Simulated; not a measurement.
The numbers below are computed, except where a source is named.
Cn I, configuration [Rn] 5f14 6d10 7p2 (a chosen configuration; the ground configuration is not known).

Level of theory: scalar-relativistic Kohn-Sham, BLYP, spin-polarised, spherical densities, finite nucleus; open shells are filled with parallel spins first (spin-orbit coupling, left out, can overturn this in heavy ions); Fermi nuclear charge, rms radius 6.07 fm (estimated from 0.836 A^(1/3) + 0.57 fm) (a radial shooting solver on a logarithmic mesh with Libxc functionals).

Energy parts (hartree):
total: -46910.0691
kinetic: 62073.5787
electron-nucleus: -124998.8844
Hartree: 16699.2824
exchange-correlation: -684.0458

Orbitals (lengths in bohr, moments of r in powers of bohr; r(max) is where P^2 peaks; r(90%) holds 90 % of the orbital's charge):
orbital	occ.	eigenvalue (hartree)	r(90%)	r(max)	<r^4>
1s up	1	-7061.930	0.0187	0.005270	6.222e-08
1s down	1	-7061.930	0.0187	0.005270	6.222e-08
2s up	1	-1437.523	0.0652	0.03430	7.571e-06
2s down	1	-1437.523	0.0652	0.03430	7.571e-06
2p up	3	-1080.260	0.0684	0.03185	9.211e-06
2p down	3	-1080.260	0.0684	0.03185	9.211e-06
3s up	1	-385.1212	0.159	0.09934	0.0002699
3s down	1	-385.1210	0.159	0.09934	0.0002699
3p up	3	-289.8151	0.176	0.1079	0.0004014
3p down	3	-289.8150	0.176	0.1079	0.0004014
3d up	5	-231.8807	0.167	0.08950	0.0003245
3d down	5	-231.8805	0.167	0.08950	0.0003245
4s up	1	-109.8612	0.328	0.2203	0.005038
4s down	1	-109.8610	0.328	0.2203	0.005038
4p up	3	-79.02732	0.371	0.2467	0.008209
4p down	3	-79.02706	0.371	0.2467	0.008209
4d up	5	-56.98991	0.392	0.2496	0.01000
4d down	5	-56.98965	0.392	0.2496	0.01000
4f up	7	-36.52642	0.384	0.2103	0.009097
4f down	7	-36.52617	0.384	0.2103	0.009097
5s up	1	-28.43132	0.637	0.4390	0.07292
5s down	1	-28.43087	0.637	0.4390	0.07292
5p up	3	-18.17318	0.742	0.5033	0.1338
5p down	3	-18.17275	0.742	0.5033	0.1338
5d up	5	-10.15899	0.852	0.5537	0.2303
5d down	5	-10.15842	0.852	0.5536	0.2303
5f up	7	-2.83627	1.07	0.6126	0.5746
5f down	7	-2.83546	1.07	0.6126	0.5744
6s up	1	-5.15955	1.30	0.8714	1.284
6s down	1	-5.15830	1.30	0.8714	1.285
6p up	3	-2.42125	1.66	1.060	3.364
6p down	3	-2.42027	1.66	1.061	3.351
6d up	5	-0.45752	2.59	1.386	20.29
6d down	5	-0.45025	2.55	1.383	19.15
7p up	2	-0.11491	5.85	3.108	509.5

The highest occupied level is 7p up at -3.127 eV. The electron density at the nucleus is 4.055e+07 e/bohr^3 (large components only). The density falls to 0.001 e/bohr^3 at r = 5.00 bohr. Spin moment in Bohr magnetons: 2. Summed over all electrons, <r^2> = 96.18 bohr^2, which gives a Langevin (diamagnetic) susceptibility term of -76.2 x 10^-6 cm^3/mol. The spin density at the nucleus is 2.383 e/bohr^3 (1s -1.416, 2s 0.931, 3s 0.457, 4s 0.029, 5s 0.535, 6s 1.848).

Cost: the run behind this needed 0.34 s of wall time on one thread (processor not recorded).
